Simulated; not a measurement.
Values are calculated unless marked as measured or tabulated.
All-electron atom: Dy3+ in [Xe] 4f9 (the NIST ground configuration).

Level of theory: scalar-relativistic Kohn-Sham, exchange-only r2SCAN, spin-polarised, spherical densities, finite nucleus; open shells are filled with parallel spins first (spin-orbit coupling, left out, can overturn this in heavy ions); meta-GGA in the generalised Kohn-Sham scheme; Fermi nuclear charge, rms radius 5.2218 fm (a radial shooting solver on a logarithmic mesh with Libxc functionals).

Energy parts (eV):
part                  energy
total             -330682.31
kinetic            356825.06
electron-nucleus  -807414.91
Hartree            126954.17
exchange            -7046.63

Orbitals (lengths in bohr, moments of r in powers of bohr; r(90%) holds 90 % of the orbital's charge):
orbital  occ.  eigenvalue (eV)      <r^4>  r(90%)
1s up       1        -53761.80  9.930e-07  0.0382
1s down     1        -53761.79  9.930e-07  0.0382
2s up       1        -9001.770  0.0001560   0.139
2s down     1        -9001.771  0.0001560   0.139
2p up       3        -7987.290  0.0001177   0.129
2p down     3        -7987.279  0.0001177   0.129
3s up       1        -2038.441   0.005943   0.343
3s down     1        -2035.654   0.005921   0.343
3p up       3        -1725.260   0.006268   0.349
3p down     3        -1722.468   0.006240   0.349
3d up       5        -1321.986   0.004983   0.330
3d down     5        -1319.831   0.004950   0.330
4s up       1        -435.9926     0.1455   0.760
4s down     1        -429.5423     0.1456   0.760
4p up       3        -332.1162     0.1910   0.815
4p down     3        -325.6795     0.1914   0.815
4d up       5        -189.9091     0.2985   0.912
4d down     5        -183.4730     0.3028   0.914
4f up       7         -35.2695      1.683    1.35
4f down     2         -29.4507      2.299    1.44
5s up       1         -79.8700      4.841    1.83
5s down     1         -76.8636      5.251    1.87
5p up       3         -54.2704      8.867    2.13
5p down     3         -52.1701      9.704    2.18
5d up       0         -23.5246      42.48    3.17
5d down     0         -22.5020      47.80    3.27
6s up       0         -21.1553      169.4    4.45
6s down     0         -20.4628      186.8    4.57

The highest occupied level is 4f down at -29.451 eV. The spin density at the nucleus is 7.35 e/bohr^3 (1s 0.01, 2s -0.58, 3s -18.50, 4s 3.85, 5s 22.57). The density falls to 0.001 e/bohr^3 at r = 3.18 bohr.

Timing: the calculation behind this took 0.32 s of wall time on one thread (processor not recorded).
